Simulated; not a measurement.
Fm III, 98 electrons, occupied as [Xe] 4f14 5d10 5f12 6p6 6d2 (not the ground configuration). Calculated with a radial shooting solver on a logarithmic mesh with Libxc functionals: scalar-relativistic Kohn-Sham, PBE, spin-polarised, spherical densities, point nucleus; open shells are filled with parallel spins first (spin-orbit coupling, left out, can overturn this in heavy ions).

Local quantities along the radius. ELF = 1/(1 + alpha^2) is the electron localisation function; alpha = (tau - tau_W)/tau_unif compares the Pauli kinetic energy density with that of the uniform gas (summed over spins). tau is taken from the large components.

r (bohr),ELF,alpha
0.001085,1.000,0.02027
0.001471,0.999,0.02517
0.002009,0.999,0.03313
0.002723,0.998,0.04625
0.00369,0.995,0.07026
0.005041,0.986,0.1205
0.006832,0.949,0.2307
0.009334,0.799,0.5018
0.01265,0.484,1.032
0.01714,0.335,1.410
0.02342,0.505,0.9908
0.03174,0.725,0.6153
0.04337,0.690,0.6704
0.05877,0.398,1.229
0.07965,0.446,1.115
0.1088,0.698,0.6578
0.1475,0.479,1.043
0.1999,0.387,1.258
0.2731,0.710,0.6388
0.3701,0.483,1.034
0.5056,0.370,1.305
0.6852,0.659,0.7196
0.9286,0.446,1.114
1.269,0.385,1.263
1.719,0.450,1.105
2.33,0.277,1.616
3.183,0.094,3.099
4.314,0.023,6.528
5.894,0.002,25.02
7.988,0.000,228.1

On this mesh the ELF has minima near r = 0.017, 0.068, 0.17, 0.43, 1.1 bohr, which separate the shells, and maxima near 0.037 (0.75), 0.11 (0.70), 0.27 (0.71), 0.69 (0.66), 1.7 (0.45).

Self-consistent cycle (total energy in hartree, residual of the potential): 1: -34707.05500, 2e+01; 2: -34727.22895, 1e+01; 3: -34728.97830, 2e+00; 4: -34728.15519, 7e-01; 5: -34728.27259, 2e-01; 6: -34728.29615, 5e-02; 7: -34728.29825, 2e-02; 8: -34728.29831, 3e-03; 9: -34728.29833, 4e-04; 10: -34728.29833, 1e-04; 11: -34728.29833, 2e-06; 12: -34728.29833, 2e-07; 13: -34728.29833, 7e-08; 14: -34728.29833, 3e-08; 15: -34728.29833, 1e-08.

Time and hardware: the calculation behind this needed 0.42 s of wall time on one thread (processor not recorded).
